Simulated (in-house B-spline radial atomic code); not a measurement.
Inner levels of californium as electrons are removed. A shift is the extra binding of the orbital against the neutral atom ([Rn] 5f10 7s2). Computed with a B-spline radial code for spherical atoms: non-relativistic Hartree-Fock, average of the configuration, point nuclei.

This level leaves out relativity, spin-orbit splitting included, which matters for heavy ions.

| ion | configuration | shift of 4s (eV) | shift of 1s (eV) | shift of 3d (eV) | radius of 4s (bohr) | radius of 1s (bohr) | radius of 3d (bohr) | Σ<r²> (bohr²) | change of density at nucleus (bohr⁻³) |
| --- | --- | --- | --- | --- | --- | --- | --- | --- | --- |
| Cf48+ | [Kr] 4d10 4f4 | 1885.78 | 2170.65 | 2131.6 | 0.31656 | 0.015423 | 0.1293 | 2.707 | -335.34 |
| Cf49+ | [Kr] 4d10 4f3 | 1961.45 | 2267.5 | 2228.44 | 0.3152 | 0.015423 | 0.12918 | 2.5963 | -258.67 |
| Cf50+ | [Kr] 4d10 4f2 | 2037.82 | 2365.75 | 2326.55 | 0.31383 | 0.015423 | 0.12906 | 2.4887 | -180.14 |
| Cf51+ | [Kr] 4d10 4f1 | 2114.9 | 2465.4 | 2425.93 | 0.31247 | 0.015423 | 0.12894 | 2.3842 | -99.769 |
| Cf52+ | [Kr] 4d10 | 2192.66 | 2566.43 | 2526.57 | 0.31112 | 0.015423 | 0.12881 | 2.2827 | -17.565 |
| Cf53+ | [Kr] 4d9 | 2266.23 | 2673.54 | 2622.41 | 0.31 | 0.015423 | 0.12882 | 2.1669 | 80.698 |
| Cf54+ | [Kr] 4d8 | 2340.31 | 2781.79 | 2719.12 | 0.30889 | 0.015423 | 0.12868 | 2.0534 | 180.55 |
| Cf55+ | [Kr] 4d7 | 2414.89 | 2891.21 | 2816.7 | 0.30779 | 0.015423 | 0.12854 | 1.942 | 281.96 |
| Cf56+ | [Kr] 4d6 | 2489.97 | 3001.77 | 2915.14 | 0.30669 | 0.015423 | 0.1284 | 1.8326 | 384.92 |
| Cf57+ | [Kr] 4d5 | 2565.56 | 3113.49 | 3014.44 | 0.3056 | 0.015423 | 0.12826 | 1.7254 | 489.46 |
| Cf58+ | [Kr] 4d4 | 2641.66 | 3226.36 | 3114.59 | 0.30452 | 0.015423 | 0.12811 | 1.6201 | 595.56 |
| Cf59+ | [Kr] 4d3 | 2718.26 | 3340.38 | 3215.6 | 0.30344 | 0.015423 | 0.12797 | 1.5167 | 703.24 |
| Cf60+ | [Kr] 4d2 | 2795.36 | 3455.56 | 3317.46 | 0.30237 | 0.015423 | 0.12782 | 1.4153 | 812.49 |
| Cf61+ | [Kr] 4d1 | 2872.97 | 3571.88 | 3420.18 | 0.3013 | 0.015423 | 0.12766 | 1.3157 | 923.28 |
| Cf62+ | [Ar] 3d10 4s2 4p6 | 2951.08 | 3689.35 | 3523.74 | 0.30025 | 0.015423 | 0.12751 | 1.2179 | 1035.67 |
| Cf63+ | [Ar] 3d10 4s2 4p5 | 3022.69 | 3808.27 | 3623.65 | 0.29935 | 0.015423 | 0.12738 | 1.114 | 1153.78 |
| Cf64+ | [Ar] 3d10 4s2 4p4 | 3094.67 | 3928.17 | 3724.2 | 0.29845 | 0.015423 | 0.12724 | 1.0114 | 1273.28 |
| Cf65+ | [Ar] 3d10 4s2 4p3 | 3167.03 | 4049.05 | 3825.39 | 0.29757 | 0.015422 | 0.1271 | 0.91033 | 1394.17 |
| Cf66+ | [Ar] 3d10 4s2 4p2 | 3239.76 | 4170.9 | 3927.24 | 0.29669 | 0.015422 | 0.12696 | 0.81065 | 1516.47 |
| Cf67+ | [Ar] 3d10 4s2 4p1 | 3312.86 | 4293.73 | 4029.73 | 0.29582 | 0.015421 | 0.12683 | 0.71236 | 1640.19 |
| Cf68+ | [Ar] 3d10 4s2 | 3386.34 | 4417.53 | 4132.86 | 0.29495 | 0.015421 | 0.12668 | 0.61542 | 1765.29 |

Time and hardware: 22 timed runs behind this needed 0.04 to 0.13 s of wall time each (median 0.06 s), on one thread (processor not recorded).
